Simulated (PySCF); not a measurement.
**Unknown compound**

An unknown has the formula C$_{6}$H$_{8}$FNSi. Its calculated NMR data are:

$^{1}$H NMR (600 MHz, computed): δ 6.76 (m, 1H), 6.64 (m, 1H), 6.47 (m, 1H), 6.46 (m, 1H), 6.45 (m, 1H), 6.35 (m, 1H), 5.38 (d, 2H).

$^{13}$C{$^{1}$H} NMR (computed): δ 165.4 (C), 147.6 (CH2), 139.8 (CH), 125.0 (CH), 110.0 (CH), 107.3 (CH).

No relativistic terms, rapidly exchanging positions averaged, a single conformation, isolated molecule. Shieldings: GIAO PBE0/pcSseg-1; coordinates at the GFN2-xTB level; PySCF 2.14.

Shifts are taken against calculated references (same method and geometry level): $^{1}$H (σ = 31.72 ppm) and $^{13}$C (σ = 186.93 ppm) against TMS.

What is the structure?

Results:


The formula gives 4 degrees of unsaturation (1 ring in the answer). 6 carbon signals for 6 carbons: no two carbons are equivalent. Carbon types of the structure: 1 × C, 4 × CH, 1 × CH2, leaving 2 H on heteroatoms. δC 165.4: aromatic carbon bearing fluorine; an ipso carbon deshielded by its heteroatom. δC 147.6: terminal =CH2 carbon; the olefinic region. δC 139.8: alkene CH; as expected for a trigonal carbon in a double bond. δC 125.0, 110.0: aromatic CH next to a ring nitrogen. δC 107.3: aromatic CH. δH 6.46, 6.45: hydrogen on an aromatic CH next to a ring nitrogen; it sits in the deshielding region of the aromatic ring current. δH 6.35: hydrogen on an aromatic CH; aromatic region.

The compound is `C1=C(F)C=CN1[SiH2]C=C`.

The data come from this structure; uniqueness wasn't tested.

Splittings by $^{19}$F in the carbon and heteronuclear signals aren't shown, as no couplings were computed. Shifts are as computed. Against solution values, carbons near 30 ppm lie about +3 ppm off and those near 130 ppm about +5 ppm. Of 1211 compounds with measured shifts, 218 miss one by over three times the rms of a fit or turn the order of signals round; such compounds aren't used in these exercises. No couplings were computed; multiplicities are counted from neighbouring protons, with m where these are inequivalent, close in shift, in a saturated or five-membered ring or joined by F or P, and br s for small geminal =CH2 splittings.

The PBE0/pcSseg-1 NMR shielding run behind this (17 atoms in its input) needed 48 s (wall time) on one thread (processor not recorded).
